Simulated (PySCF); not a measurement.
Members of one series of related molecules.

All values: PBE0/pcSseg-1 (PySCF) at GFN2-xTB geometries, gas phase, one conformer each.

(1) Rank by LUMO energy, highest first.
A. `C[Si]1(OC=O)C[SiH2]C1`
B. `C[Si]1(C(F)=C(F)F)C[SiH2]C1`
C. `CN[Si]1(C)C[SiH2]C1`
D. `CC[Si]1(C)C[SiH2]C1`
E. `C[Si]1(N([SiH3])[SiH3])C[SiH2]C1`
F. `CS[Si]1(C)C[SiH2]C1`

(2) Rank by HOMO–LUMO gap, highest first.
A. `C[Si]1(OC=O)C[SiH2]C1`
B. `C[Si]1(N([SiH3])[SiH3])C[SiH2]C1`
C. `C[Si]1(C)C[SiH2]C1`
D. `[Si]1(C[SiH2]C1)(F)C`
E. `C(=C(F)F)([Si]1(C)C[SiH2]C1)F`
F. `C1[SiH2]C[Si]1(O[SiH3])C`

(3) Rank by the lowest Hirshfeld charge on any atom, lowest value first.
A. `N[Si]1(C[SiH2]C1)C`
B. `C[Si]1(F)C[SiH2]C1`
C. `C[Si]1(N([SiH3])[SiH3])C[SiH2]C1`
D. `C1[SiH2]C[Si]1(C)O[SiH3]`

Answers

(1) C (0.80 eV), D (0.56 eV), F (0.36 eV), E (0.07 eV), A (-0.12 eV), B (-0.39 eV).

(2) D (8.41 eV), C (8.08 eV), F (7.90 eV), A (7.75 eV), B (7.23 eV), E (6.95 eV).

(3) C (-0.345 e), A (-0.319 e), D (-0.302 e), B (-0.265 e).

All values together:

```
                          SMILES     formula  μ (D)  HOMO (eV)  LUMO (eV)  lowest IAO charge (e)  highest IAO charge (e)  lowest Hirshfeld charge (e)  highest Hirshfeld charge (e)
           C[Si]1(OC=O)C[SiH2]C1  C4H10O2Si2   2.27      -7.87      -0.12             -0.853 (C)             +1.232 (Si)                   -0.265 (C)                   +0.456 (Si)
             CS[Si]1(C)C[SiH2]C1   C4H12SSi2   1.31      -6.62       0.36             -0.846 (C)             +0.975 (Si)                   -0.263 (C)                   +0.370 (Si)
              C[Si]1(C)C[SiH2]C1    C4H12Si2   0.87      -7.50       0.57             -0.846 (C)             +1.072 (Si)                   -0.265 (C)                   +0.413 (Si)
        C[Si]1(O[SiH3])C[SiH2]C1   C3H12OSi3   0.37      -7.59       0.30             -0.873 (O)             +1.276 (Si)                   -0.302 (O)                   +0.460 (Si)
C[Si]1(N([SiH3])[SiH3])C[SiH2]C1   C3H15NSi4   0.65      -7.16       0.07             -1.024 (N)             +1.155 (Si)                   -0.345 (N)                   +0.423 (Si)
      C[Si]1(CC(F)(F)F)C[SiH2]C1  C5H11F3Si2   2.18      -7.86       0.26             -0.845 (C)             +1.065 (Si)                   -0.264 (C)                   +0.400 (Si)
             CC[Si]1(C)C[SiH2]C1    C5H14Si2   0.87      -7.44       0.56             -0.843 (C)             +1.058 (Si)                   -0.264 (C)                   +0.406 (Si)
              C[Si]1(N)C[SiH2]C1   C3H11NSi2   1.36      -6.99       0.79             -0.873 (C)             +1.178 (Si)                   -0.319 (N)                   +0.429 (Si)
             CN[Si]1(C)C[SiH2]C1   C4H13NSi2   1.43      -6.46       0.80             -0.870 (C)             +1.169 (Si)                   -0.271 (C)                   +0.423 (Si)
        C[Si]1(S[SiH3])C[SiH2]C1   C3H12SSi3   1.85      -7.10       0.07             -0.846 (C)             +0.977 (Si)                   -0.263 (C)                   +0.377 (Si)
     C[Si]1(C(F)=C(F)F)C[SiH2]C1   C5H9F3Si2   1.92      -7.34      -0.39             -0.842 (C)             +1.052 (Si)                   -0.264 (C)                   +0.391 (Si)
              C[Si]1(F)C[SiH2]C1    C3H9FSi2   1.82      -7.96       0.45             -0.869 (C)             +1.341 (Si)                   -0.265 (C)                   +0.472 (Si)
```

Conformers: `[CH3:1][Si:2]1([O:3][CH:4]=[O:5])[CH2:6][SiH2:7][CH2:8]1` with C1–Si2–O3–C4 179°, Si2–O3–C4–O5 0°, C1–Si2–C6–Si7 136°, Si2–C6–Si7–C8 -8°, C6–Si7–C8–Si2 8°, C1–Si2–C8–Si7 -135°; `[CH3:1][S:2][Si:3]1([CH3:4])[CH2:5][SiH2:6][CH2:7]1` with C1–S2–Si3–C4 179°; `[CH3:1][Si:2]1([O:3][SiH3:4])[CH2:5][SiH2:6][CH2:7]1` with C1–Si2–O3–Si4 -170°; `[CH3:1][Si:2]1([N:3]([SiH3:4])[SiH3:5])[CH2:6][SiH2:7][CH2:8]1` with C1–Si2–N3–Si4 -28°; `[CH3:1][Si:2]1([CH2:3][C:4]([F:5])([F:6])[F:7])[CH2:8][SiH2:9][CH2:10]1` with C1–Si2–C3–C4 58°; `[CH3:1][CH2:2][Si:3]1([CH3:4])[CH2:5][SiH2:6][CH2:7]1` with C1–C2–Si3–C4 179°; `[CH3:1][Si:2]1([NH2:3])[CH2:4][SiH2:5][CH2:6]1` with C1–Si2–N3–H 179° and -43°; `[CH3:1][NH:2][Si:3]1([CH3:4])[CH2:5][SiH2:6][CH2:7]1` with C1–N2–Si3–C4 176°; `[CH3:1][Si:2]1([S:3][SiH3:4])[CH2:5][SiH2:6][CH2:7]1` with C1–Si2–S3–Si4 -63°; `[CH3:1][Si:2]1([C:3]([F:4])=[C:5]([F:6])[F:7])[CH2:8][SiH2:9][CH2:10]1` with C1–Si2–C3–F4 0°.

Timing: 12 timed runs behind this (PBE0/pcSseg-1 NMR shielding; inputs of 15 to 23 atoms) needed 56 s to 3.4 min of wall time each (median 94 s), on one thread of Intel Xeon at 2.5 GHz. The hosts were shared with other jobs, which can slow a run.
